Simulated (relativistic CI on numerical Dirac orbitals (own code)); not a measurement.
**Electric-dipole lines of Lr LVII**

Computed by Dirac-Coulomb-Breit CI, separate exchange-only KLI orbitals for each configuration, model QED, unscaled Slater integrals (own radial code, finite nucleus).

Configuration list (outside the closed core [Ar] 3d10): 4s²4p⁶4d¹⁰4f, 4s²4p⁶4d⁹4f², 4s²4p⁵4d¹⁰4f², 4s²4p⁶4d¹⁰5s, 4s²4p⁶4d¹⁰5p, 4s4p⁶4d¹⁰4f², 4s²4p⁶4d⁹4f5s, 4s²4p⁶4d¹⁰5d, 4s²4p⁶4d⁹4f5p, 4s²4p⁶4d¹⁰5f, 4s²4p⁶4d¹⁰5g, 4s²4p⁵4d¹⁰4f5s, 4s²4p⁶4d¹⁰6s, 4s²4p⁶4d⁹4f5f, 4s²4p⁶4d¹⁰6p, 4s²4p⁶4d¹⁰6d, 4s²4p⁶4d¹⁰6f, 4s4p⁶4d¹⁰5s², 4s²4p⁶4d¹⁰7s, 4s²4p⁶4d¹⁰7p, 4s4p⁶4d¹⁰4f5p, 4s4p⁶4d¹⁰5p², 4s²4p⁶4d¹⁰8s, 4p⁶4d¹⁰4f³, 4p⁶4d⁹4f⁴, 4p⁵4d¹⁰4f⁴, 4p⁶4d⁹4f³5s. Double excitations out of closed p, d and f shells are left out; levels of such configurations are missing from the list, as are those of other unlisted configurations, and high levels can miss mixing partners. These lack a partner that the ground configuration has and come out too high: 4s²4p⁶4d⁹4f5p, 4s²4p⁵4d¹⁰4f5s, 4s²4p⁶4d⁹4f5f.

```csv
λ vac (nm),Lower,Upper,A (s⁻¹),log gf,S velocity/length
0.84389,4s²4p⁶4d¹⁰4f ²F°5/2 [1],4s²4p⁶4d¹⁰5g ²G7/2 [354],8.10e+13,0.84,0.90
0.85868,4s²4p⁶4d¹⁰4f ²F°7/2 [2],4s²4p⁶4d¹⁰5g ²G9/2 [355],8.68e+13,0.98,0.90
0.86711,4s²4p⁶4d¹⁰4f ²F°7/2 [2],4s²4p⁵4d¹⁰4f5s ²F7/2 [350],1.68e+13,0.18,0.91
0.86855,4s²4p⁶4d¹⁰4f ²F°7/2 [2],4s²4p⁵4d¹⁰4f5s ²D5/2 [347],1.69e+13,0.06,0.92
0.86868,4s²4p⁶4d¹⁰4f ²F°5/2 [1],4s²4p⁵4d¹⁰4f5s ²F5/2 [326],1.76e+13,0.08,0.91
0.87199,4s²4p⁶4d¹⁰4f ²F°5/2 [1],4s²4p⁵4d¹⁰4f5s ²G7/2 [321],1.14e+13,0.02,0.93
0.87304,4s²4p⁶4d¹⁰4f ²F°7/2 [2],4s²4p⁵4d¹⁰4f5s ²G9/2 [344],1.12e+13,0.11,0.94
0.94223,4s²4p⁶4d¹⁰4f ²F°5/2 [1],4s²4p⁶4d⁹4f5p ²F5/2 [261],1.25e+13,0.00,1.00
0.94227,4s²4p⁶4d¹⁰4f ²F°7/2 [2],4s²4p⁶4d⁹4f5p ²F7/2 [291],9.64e+12,0.01,1.00
0.94508,4s²4p⁶4d¹⁰4f ²F°5/2 [1],4s²4p⁶4d⁹4f5p ²G7/2 [254],1.11e+13,0.08,1.00
0.94655,4s²4p⁶4d¹⁰4f ²F°7/2 [2],4s²4p⁶4d⁹4f5p ²G9/2 [283],1.16e+13,0.19,1.00
1.0298,4s²4p⁶4d¹⁰4f ²F°7/2 [2],4s²4p⁶4d⁹4f5p ²F7/2 [235],1.18e+13,0.18,0.93
1.0359,4s²4p⁶4d¹⁰4f ²F°7/2 [2],4s²4p⁶4d⁹4f5p ²G9/2 [231],6.95e+12,0.05,0.94
1.0371,4s²4p⁶4d¹⁰4f ²F°5/2 [1],4s²4p⁶4d⁹4f5p ²G7/2 [223],8.81e+12,0.06,0.94
2.4665,4s²4p⁶4d¹⁰4f ²F°5/2 [1],4s²4p⁶4d⁹4f² ²F5/2 [97],1.20e+13,0.82,0.71
2.4775,4s²4p⁶4d¹⁰4f ²F°5/2 [1],4s²4p⁶4d⁹4f² ²F5/2 [94],1.72e+12,-0.02,0.71
2.4824,4s²4p⁶4d¹⁰4f ²F°7/2 [2],4s²4p⁶4d⁹4f² ²D5/2 [108],1.23e+13,0.83,0.70
2.4857,4s²4p⁶4d¹⁰4f ²F°5/2 [1],4s²4p⁶4d⁹4f² ²D3/2 [93],1.16e+13,0.63,0.70
2.4912,4s²4p⁶4d¹⁰4f ²F°7/2 [2],4s²4p⁶4d⁹4f² ²F7/2 [107],1.29e+13,0.98,0.71
2.5356,4s²4p⁶4d¹⁰4f ²F°7/2 [2],4s²4p⁶4d⁹4f² ²G9/2 [105],8.55e+12,0.92,0.71
2.5976,4s²4p⁶4d¹⁰4f ²F°5/2 [1],4s²4p⁶4d⁹4f² ²G7/2 [82],5.37e+12,0.64,0.71
2.9641,4s²4p⁶4d⁹4f² ²L17/2 [23],4s²4p⁵4d¹⁰4f² ²K°15/2 [128],2.60e+12,0.74,0.88
2.9692,4s²4p⁶4d⁹4f² ²K13/2 [6],4s²4p⁵4d¹⁰4f² ²I°11/2 [114],2.69e+12,0.63,0.88
2.9718,4s²4p⁶4d⁹4f² ⁴K15/2 [17],4s²4p⁵4d¹⁰4f² ⁴I°13/2 [123],2.63e+12,0.69,0.88
2.9786,4s²4p⁶4d⁹4f² ⁴I11/2 [9],4s²4p⁵4d¹⁰4f² ⁴H°9/2 [116],1.96e+12,0.42,0.88
2.9797,4s²4p⁶4d⁹4f² ⁴H13/2 [21],4s²4p⁵4d¹⁰4f² ⁴G°11/2 [125],2.41e+12,0.58,0.88
2.9874,4s²4p⁶4d⁹4f² ²H9/2 [13],4s²4p⁵4d¹⁰4f² ²G°7/2 [119],2.43e+12,0.42,0.89
3.0484,4s²4p⁶4d¹⁰4f ²F°5/2 [1],4s²4p⁶4d⁹4f² ²G7/2 [50],1.67e+12,0.27,0.67
3.0947,4s²4p⁶4d¹⁰4f ²F°7/2 [2],4s²4p⁶4d⁹4f² ⁴F7/2 [62],1.15e+12,0.12,0.65
3.1219,4s²4p⁶4d¹⁰4f ²F°7/2 [2],4s²4p⁶4d⁹4f² ²H9/2 [61],7.43e+11,0.04,0.66
```

Terms are leading LS components. Brackets give the number of a level in order of energy, since labels repeat. The list gives strong lines, with weight on those to low levels, among the lowest 400 of 3043 levels, so that lines to higher ones, which can be the strongest, are missing. Levels whose partners in the same complex of configurations lie outside the list can be far off, and so can their lines. Rates are taken at the computed energies, electric ones in the length gauge. A velocity-to-length ratio far from 1 marks an uncertain rate.

At this charge energies of transitions that change n are usually good to better than 1 %, and those within a shell (Δn = 0) to a few per cent.

LS names give the leading component of a level, which can be under half, so a name can repeat, a term be missing and a line seem to break the LS rules.

The run behind this took 5 s of wall time on one thread of Intel Xeon Platinum 8259CL (Skylake/Cascade Lake). The host was shared, so the time is rough.
